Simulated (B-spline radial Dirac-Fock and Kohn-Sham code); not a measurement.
# X-ray emission lines of Fm⁸⁶⁺

System: Fm⁸⁶⁺, configuration [Ne] 3s2 3p2.

Calculated with a B-spline atomic structure program, using ΔSCF Dirac-Fock with Breit, self-energy and vacuum polarisation, finite nucleus, configuration average. A line energy is the difference of two single-hole energies; the list is a selection of electric-dipole transitions between resolved j subshells. No correlation.

```csv
line,energy (eV),wavelength (Å)
Kα1 (K-L3),121548.9,0.10200
Kα2 (K-L2),115634.3,0.10722
Lη (L2-M1),20753.9,0.59740
Lℓ (L3-M1),14839.3,0.83551
```
